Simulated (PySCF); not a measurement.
Isomers of C8H10, mass 106.078 u with the commonest isotopes. Method used: PySCF, PBE0-D3(BJ)/def2-SVP geometry optimisation, gas phase. One conformer each, none proved a minimum here; rigid rotors.

Task: Order these by dipole moment, smallest first.
A. 4-methylspiro(2.4)hepta-4,6-diene (`CC1=CC=CC12CC2`)
B. `C[C@H]1[C@H]2C=C[C@@H]1C=C2`
C. `[CH2:1]=[C:2]1[CH2:3][CH:4]([C:5]#[C:6][CH3:7])[CH2:8]1` with C1–C2–C3–C4 158°, C2–C3–C4–C5 138°, C3–C4–C8–C2 -15°, C1–C2–C8–C4 -158°
D. `[CH2:1]=[CH:2][C@@H:3]1[C@@H:4]2[CH2:5][C@H:6]3[C@@H:7]2[C@@H:8]13` with C1–C2–C3–C4 -123°
E. `[CH3:1][CH2:2][c:3]1[cH:4][cH:5][cH:6][cH:7][cH:8]1` with C1–C2–C3–C4 -89°

Result: B (0.12 D), E (0.37 D), D (0.53 D), C (0.66 D), A (1.19 D).

Task: Order these by rotational constant B, largest first.
A. `C[C@H]1[C@H]2C=C[C@@H]1C=C2`
B. `[CH2:1]=[CH:2][C:3]#[C:4][CH:5]1[CH2:6][CH2:7][CH2:8]1` with C4–C5–C6–C7 -143°, C5–C6–C7–C8 20°, C6–C7–C8–C5 -20°, C4–C5–C8–C7 143°
C. `[CH3:1][CH2:2][c:3]1[cH:4][cH:5][cH:6][cH:7][cH:8]1` with C1–C2–C3–C4 -89° (ethylbenzene)
D. `[CH2:1]=[CH:2][C@@H:3]1[C@@H:4]2[CH2:5][C@H:6]3[C@@H:7]2[C@@H:8]13` with C1–C2–C3–C4 -123°
E. 1-methylspiro(2.4)hepta-4,6-diene (`C[C@H]1CC12C=CC=C2`)
F. `[CH2:1]=[C:2]1[CH2:3][CH:4]([C:5]#[C:6][CH3:7])[CH2:8]1` with C1–C2–C3–C4 158°, C2–C3–C4–C5 138°, C3–C4–C8–C2 -15°, C1–C2–C8–C4 -158°
G. `C#CC(C)=C=C(C)C`
H. 4-methylspiro(2.4)hepta-4,6-diene (`CC1=CC=CC12CC2`)

Result: H (2432 MHz), A (2280 MHz), E (1654 MHz), D (1601 MHz), C (1467 MHz), G (1084 MHz), F (844.6 MHz), B (805.6 MHz).

Task: Order these by out-of-plane moment Σ m c² = (Ia + Ib − Ic)/2, smallest first.
A. `C[C@H]1[C@H]2C=C[C@@H]1C=C2`
B. `[CH2:1]=[CH:2][C:3]#[C:4][CH:5]1[CH2:6][CH2:7][CH2:8]1` with C4–C5–C6–C7 -143°, C5–C6–C7–C8 20°, C6–C7–C8–C5 -20°, C4–C5–C8–C7 143°
C. `CC1=CC=CC12CC2` (4-methylspiro(2.4)hepta-4,6-diene)
D. `[CH2:1]=[CH:2][C@@H:3]1[C@@H:4]2[CH2:5][C@H:6]3[C@@H:7]2[C@@H:8]13` with C1–C2–C3–C4 -123°
E. 1-methylspiro(2.4)hepta-4,6-diene (`C1=CC=CC21[C@@H](C)C2`)
F. `[CH2:1]=[C:2]1[CH2:3][CH:4]([C:5]#[C:6][CH3:7])[CH2:8]1` with C1–C2–C3–C4 158°, C2–C3–C4–C5 138°, C3–C4–C8–C2 -15°, C1–C2–C8–C4 -158°
G. `C#CC(C)=C=C(C)C`
H. `[CH3:1][CH2:2][c:3]1[cH:4][cH:5][cH:6][cH:7][cH:8]1` with C1–C2–C3–C4 -89° (ethylbenzene)

Result: B (16.46 u·Å²), F (17.89 u·Å²), H (20.22 u·Å²), C (21.17 u·Å²), E (36.48 u·Å²), D (41.23 u·Å²), G (57.59 u·Å²), A (69.52 u·Å²).

```tsv
SMILES	point group	Ia (u·Å²)	Ib (u·Å²)	Ic (u·Å²)	κ	μa (D)	μb (D)	μc (D)
C=C1CC(C#CC)C1	–	61.36	598.39	623.97	-0.99	0.66	0.00	0.07
CC1=CC=CC12CC2	Cs	173.69	207.78	339.14	0.33	1.16	0.28	0.00
C#CC(C)=C=C(C)C	Cs	158.81	466.25	509.87	-0.92	1.16	0.37	0.00
C[C@H]1CC12C=CC=C2	C1	117.67	305.57	350.28	-0.85	1.28	0.20	0.02
C[C@H]1[C@H]2C=C[C@@H]1C=C2	Cs	150.48	221.68	233.12	-0.81	0.11	0.05	0.00
C=C[C@@H]1[C@@H]2C[C@H]3[C@@H]2[C@@H]13	C1	102.78	315.59	335.91	-0.94	0.50	0.14	0.11
C=CC#CC1CCC1	C1	68.91	627.35	663.34	-0.99	0.68	0.06	0.05
CCc1ccccc1	Cs	111.47	344.56	415.60	-0.85	0.37	0.00	0.01
```

Timing: 8 timed runs behind this (PBE0-D3(BJ)/def2-SVP geometry optimisation; inputs of 18 atoms) took 34 s to 2.8 min of wall time each (median 66 s), on one thread of various Arm Neoverse and Intel Xeon processors (where recorded). Some hosts were shared, so the times are rough.
